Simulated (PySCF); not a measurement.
Identify the unknown among the candidates.

All candidates are C4H9FGe.

- XPS: C1s 290.1, C1s 290.1, C1s 290.8, C1s 292.7, F1s 692.0 eV [ΔSCF SCAN, pcX-2 on the ionised atom, pcseg-1 elsewhere, spin-free X2C]
- Valence photoelectron: vertical ionisation energy: 9.66 eV [ΔSCF B3LYP/def2-SVPD]
- Couplings: largest of the computed one-bond spin–spin couplings (means over like bonds): 19F–13C -230.2, 13C–1H +161.7, 13C–1H +151.4, 13C–1H +147.9, 13C–1H +136.2, 13C–1H +133.1 (×3), 13C–13C +35.2, 13C–13C +34.9 Hz [B3LYP/pcJ-1 (pcSseg-1 on Ge), spin–dipole term left out for some pairs]
- Dipole: 1.83 D [B3LYP/def2-SVPD]
- Rotational structure: rotational constants A, B, C: 2.872, 2.172, 1.560 GHz [PBE0-D3(BJ)/def2-SVP]
- 13C NMR: chemical shifts (computed TMS as zero) by class: 110.5 (1 C), 44.1 (1 C), 24.7 (1 C), 18.5 (1 C) ppm [GIAO PBE/pcSseg-2]
- Triplet: lowest triplet excitation (Tamm–Dancoff): 5.87 eV [TDA B3LYP/def2-SVPD]
- UV, first state: lowest singlet excitation: 6.54 eV (190 nm, f = 0.023) [TDDFT B3LYP/def2-SVPD]
- 1H NMR: chemical shifts (computed TMS as zero) by class: 5.26 (1 H), 5.13 (1 H), 4.68 (1 H), 2.26 (1 H), 2.24 (1 H), 1.73 (1 H), 1.38 (3 H) ppm [GIAO PBE/pcSseg-2]
- Polarisability: 79.4 au [B3LYP/def2-SVPD]

Electronic properties: PySCF, gas phase, density fitting. Levels stand in brackets. Geometry: PBE0-D3(BJ)/def2-SVP, one conformer, isolated molecule. The calculation (core ionisation apart) is non-relativistic and has no spin–orbit coupling, an omission that weighs most on germanium. Each NMR value is the plain mean over a class of atoms that symmetry, rotation or inversion makes alike.

**Question.** Which candidate is it?
A. `[CH3][Ge@H]1[CH2][C@H](F)[CH2]1`
B. `C[C@@H]1[GeH2][CH2][C@H]1F`
C. `C=C[C@H]([GeH3])CF`

**Answer.** B. It is `C[C@@H]1[GeH2][CH2][C@H]1F`. Numbering: `[CH3:1][C@@H:2]1[GeH2:3][CH2:4][C@H:5]1[F:6]`. 4 carbons fall into 4 classes; from least to most shielded: sp3 C–F carbon [C5] (110.5 ppm), ring sp3 carbon bound to germanium [C2] (44.1 ppm), ring sp3 carbon bound to germanium [C4] (24.7 ppm), methyl carbon [C1] (18.5 ppm). Hydrogen classes from least to most shielded: 1 H on a germanium bonded to 2 C and 2 H, Ge3 (5.26 ppm), 1 H on an sp3 C–F carbon, C5 (5.13 ppm), 1 H on a germanium bonded to 2 C and 2 H, Ge3 (4.68 ppm), 1 H on an sp3 carbon bound to germanium, C2 (2.26 ppm), 1 H on an sp3 carbon bound to germanium, C4 (2.24 ppm), 1 H on an sp3 carbon bound to germanium, C4 (1.73 ppm), 3 H on a methyl carbon, C1 (1.38 ppm). The couplings run between: -230.2 Hz, alkyl fluorine [F6] and sp3 C–F carbon [C5]; +161.7 Hz, sp3 C–F carbon [C5] and its hydrogen; +151.4 Hz, sp3 carbon bound to germanium [C4] and its hydrogen; +147.9 Hz, sp3 carbon bound to germanium [C2] and its hydrogen; +136.2 Hz, sp3 carbon bound to germanium [C4] and its hydrogen; +133.1 Hz, methyl carbon [C1] and its hydrogen (with 2 like pairs); +35.2 Hz, methyl carbon [C1] and sp3 carbon bound to germanium [C2]; +34.9 Hz, sp3 carbon bound to germanium [C4] and sp3 C–F carbon [C5]. The core levels belong to: C1s 290.1 eV, sp3 carbon bound to germanium [C4]; C1s 290.1 eV, sp3 carbon bound to germanium [C2]; C1s 290.8 eV, methyl carbon [C1]; C1s 292.7 eV, sp3 C–F carbon [C5]; F1s 692.0 eV, alkyl fluorine [F6]. No core level of Ge was computed. The first electron is taken from the HOMO, whose largest Löwdin shares are 0.34 on an sp3 carbon bound to germanium, 0.22 on the germanium bonded to 2 C and 2 H, 0.09 on the methyl carbon and 0.07 on an sp3 carbon bound to germanium. The optimised geometry has point group C1 and is an asymmetric top. NMR values of atoms bound to Ge lack the spin–orbit term that these neighbours bring.

The others, at the same levels:
- `C=C[C@H]([GeH3])CF` fails: its computed 13C shifts are 146.5 (1 C), 122.6 (1 C), 92.4 (1 C), 45.9 (1 C) ppm, core binding energies are C1s 290.2, C1s 290.6, C1s 290.8, C1s 293.0, F1s 692.4 eV and 1H shifts are 5.95 (1 H), 5.36 (1 H), 5.21 (1 H), 4.76 (1 H), 4.38 (1 H), 4.02 (3 H), 2.94 (1 H) ppm.
- `[CH3][Ge@H]1[CH2][C@H](F)[CH2]1` fails: it has 3 carbon classes against 4; its computed 13C shifts are 103.7 (1 C), 33.0 (2 C), 1.2 (1 C) ppm, core binding energies are C1s 290.0 (×2), C1s 290.3, C1s 292.7, F1s 691.9 eV and 1H shifts are 5.65 (1 H), 5.45 (1 H), 1.81 (2 H), 1.78 (2 H), 0.52 (3 H) ppm.

Each candidate is one conformer, not necessarily the lowest. The conformers computed, where there is a choice (atom-mapped SMILES and torsion angles):
- `[CH2:1]=[CH:2][C@H:3]([GeH3:4])[CH2:5][F:6]`: C1–C2–C3–Ge4 -110°, C2–C3–C5–F6 168°

One-bond C–F couplings are unscaled; at this level they come out some 30 % too large in size.

Time and hardware: 9 timed runs behind this (inputs of 15 atoms) took 38 s to 5.1 min of wall time each (median 1.8 min), on one thread of various Arm Neoverse processors. Of these: PBE/pcSseg-2 NMR shielding (3 runs), 83 s to 2.8 min each; PBE0-D3(BJ)/def2-SVP geometry optimisation, 2.6 min; TDDFT B3LYP/def2-SVPD, 5.1 min. This isn't a like-for-like benchmark. The hosts were shared with other jobs.
